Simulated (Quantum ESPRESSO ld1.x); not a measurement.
The run below uses ld1.x (Quantum ESPRESSO 7.5).

```
 &input
    zed=101.0,
    iswitch=1,
    rel=2,
    dft='RXC-VWN',
    config='[Rn] 5f11',
    rel_dist='energy',
    lsmall=.true.,
    prefix='ld1',
    max_out_wfc=37,
    file_charge='ld1.rho',
 /
```

Command: `OMP_NUM_THREADS=1 ld1.x < ld1.in > ld1.out`

Output (excerpt):

```
     Program LD1 v.7.5 starts

     --------------------------- All-electron run ----------------------------

     dirac relativistic calculation

     atomic number is101.00
     dft =RXC-VWN   lsd =0 sic =0 latt =0  beta=0.20 tr2=1.0E-14
     Exchange-correlation= RXC-VWN
                           (   3   2   0   0   0   0   0)
     mesh =2153 r(mesh) =  99.57185 a.u. xmin = -8.00 dx = 0.00800
     1 Ry =  13.60569312 eV, c = 137.03599908

     n l j   nl                  e(Ry)          e(Ha)          e(eV)
     Spin orbit split results
     1 0 0.5 1S 1( 2.00)    -10661.7480     -5330.8740   -145060.4719
     2 0 0.5 2S 1( 2.00)     -2069.7522     -1034.8761    -28160.4133
     2 1 0.5 2P 1( 2.00)     -2000.3610     -1000.1805    -27216.2985
     2 1 1.5 2P 1( 4.00)     -1554.8370      -777.4185    -21154.6345
     3 0 0.5 3S 1( 2.00)      -540.4195      -270.2098     -7352.7820
     3 1 0.5 3P 1( 2.00)      -509.2464      -254.6232     -6928.6503
     3 1 1.5 3P 1( 4.00)      -403.9111      -201.9556     -5495.4905
     4 0 0.5 4S 1( 2.00)      -147.3459       -73.6730     -2004.7434
     4 1 0.5 4P 1( 2.00)      -132.9815       -66.4907     -1809.3053
     4 1 1.5 4P 1( 4.00)      -104.2087       -52.1043     -1417.8311
     3 2 1.5 3D 1( 4.00)      -357.1609      -178.5805     -4859.4221
     3 2 2.5 3D 1( 6.00)      -336.9796      -168.4898     -4584.8407
     5 0 0.5 5S 1( 2.00)       -36.7345       -18.3673      -499.7988
     5 1 0.5 5P 1( 2.00)       -30.7788       -15.3894      -418.7665
     5 1 1.5 5P 1( 4.00)       -23.1928       -11.5964      -315.5547
     4 2 1.5 4D 1( 4.00)       -82.1537       -41.0768     -1117.7578
     4 2 2.5 4D 1( 6.00)       -77.0536       -38.5268     -1048.3678
     6 0 0.5 6S 1( 2.00)        -7.8844        -3.9422      -107.2730
     5 2 1.5 5D 1( 4.00)       -14.6209        -7.3105      -198.9281
     5 2 2.5 5D 1( 6.00)       -13.4927        -6.7464      -183.5778
     4 3 2.5 4F 1( 6.00)       -47.8320       -23.9160      -650.7880
     4 3 3.5 4F 1( 8.00)       -46.3998       -23.1999      -631.3010
     6 1 0.5 6P 1( 2.00)        -6.0428        -3.0214       -82.2166
     6 1 1.5 6P 1( 4.00)        -4.7454        -2.3727       -64.5650
     5 3 2.5 5F 1( 6.00)        -3.9677        -1.9839       -53.9835
     5 3 3.5 5F 1( 5.00)        -3.7917        -1.8959       -51.5890
     Averaged results
     1 0     1S 1( 2.00)    -10661.7480     -5330.8740   -145060.4719
     2 0     2S 1( 2.00)     -2069.7522     -1034.8761    -28160.4133
     2 1     2P 1( 6.00)     -1703.3450      -851.6725    -23175.1892
     3 0     3S 1( 2.00)      -540.4195      -270.2098     -7352.7820
     3 1     3P 1( 6.00)      -439.0229      -219.5114     -5973.2105
     4 0     4S 1( 2.00)      -147.3459       -73.6730     -2004.7434
     4 1     4P 1( 6.00)      -113.7996       -56.8998     -1548.3225
     3 2     3D 1(10.00)      -345.0521      -172.5261     -4694.6733
     5 0     5S 1( 2.00)       -36.7345       -18.3673      -499.7988
     5 1     5P 1( 6.00)       -25.7215       -12.8607      -349.9587
     4 2     4D 1(10.00)       -79.0936       -39.5468     -1076.1238
     6 0     6S 1( 2.00)        -7.8844        -3.9422      -107.2730
     5 2     5D 1(10.00)       -13.9440        -6.9720      -189.7179
     4 3     4F 1(14.00)       -47.0136       -23.5068      -639.6526
     6 1     6P 1( 6.00)        -5.1779        -2.5889       -70.4489
     5 3     5F 1(11.00)        -3.8671        -1.9336       -52.6152

     final scf error:  5.0E-15 reached in  28 iterations

     Etot =  -71479.827957 Ry,  -35739.913978 Ha, -972532.603667 eV

     Ekin =   92932.665928 Ry,   46466.332964 Ha, 1264413.333715 eV
     Encl = -189475.006347 Ry,  -94737.503173 Ha,-2577938.790831 eV
     Eh   =   25972.506627 Ry,   12986.253314 Ha,  353373.954806 eV
     Exc  =    -909.994165 Ry,    -454.997083 Ha,  -12381.101357 eV

     normalization and overlap integrals

     s(1S/1S) =  1.000000  <r> =   0.0118  <r2> =    0.0002  r(max) =   0.0068
     s(2S/2S) =  1.000000  <r> =   0.0488  <r2> =    0.0029  r(max) =   0.0418
     s(2P/2P) =  1.000000  <r> =   0.0390  <r2> =    0.0020  r(max) =   0.0299
     s(2P/2P) =  1.000000  <r> =   0.0505  <r2> =    0.0031  r(max) =   0.0392
     s(3S/3S) =  1.000000  <r> =   0.1277  <r2> =    0.0188  r(max) =   0.1192
     s(3P/3P) =  1.000000  <r> =   0.1193  <r2> =    0.0168  r(max) =   0.1100
     s(3P/3P) =  1.000000  <r> =   0.1398  <r2> =    0.0228  r(max) =   0.1291
     s(4S/4S) =  1.000000  <r> =   0.2752  <r2> =    0.0857  r(max) =   0.2631
     s(4P/4P) =  1.000000  <r> =   0.2722  <r2> =    0.0845  r(max) =   0.2589
     s(4P/4P) =  1.000000  <r> =   0.3112  <r2> =    0.1101  r(max) =   0.2967
     s(3D/3D) =  1.000000  <r> =   0.1198  <r2> =    0.0169  r(max) =   0.0992
     s(3D/3D) =  1.000000  <r> =   0.1257  <r2> =    0.0184  r(max) =   0.1040
     s(5S/5S) =  1.000000  <r> =   0.5569  <r2> =    0.3471  r(max) =   0.5363
     s(5P/5P) =  1.000000  <r> =   0.5731  <r2> =    0.3693  r(max) =   0.5449
     s(5P/5P) =  1.000000  <r> =   0.6547  <r2> =    0.4815  r(max) =   0.6193
     s(4D/4D) =  1.000000  <r> =   0.3043  <r2> =    0.1066  r(max) =   0.2828
     s(4D/4D) =  1.000000  <r> =   0.3154  <r2> =    0.1143  r(max) =   0.2943
     s(6S/6S) =  1.000000  <r> =   1.2053  <r2> =    1.6203  r(max) =   1.1106
     s(5D/5D) =  1.000000  <r> =   0.7120  <r2> =    0.5757  r(max) =   0.6550
     s(5D/5D) =  1.000000  <r> =   0.7394  <r2> =    0.6208  r(max) =   0.6763
     s(4F/4F) =  1.000000  <r> =   0.2972  <r2> =    0.1026  r(max) =   0.2448
     s(4F/4F) =  1.000000  <r> =   0.3025  <r2> =    0.1061  r(max) =   0.2488
     s(6P/6P) =  1.000000  <r> =   1.3228  <r2> =    1.9601  r(max) =   1.1935
     s(6P/6P) =  1.000000  <r> =   1.5519  <r2> =    2.6933  r(max) =   1.4006
     s(5F/5F) =  1.000000  <r> =   0.9877  <r2> =    1.1633  r(max) =   0.7873
     s(5F/5F) =  1.000000  <r> =   1.0141  <r2> =    1.2282  r(max) =   0.8064

     ------------------------ End of All-electron run ------------------------
```

Run on one thread of a shared host, so times are rough (Intel(R) Xeon(R) Processor @ 2.60GHz): 0.86 s of CPU time, 0.95 s wall, 28 iterations on 2153 mesh points.
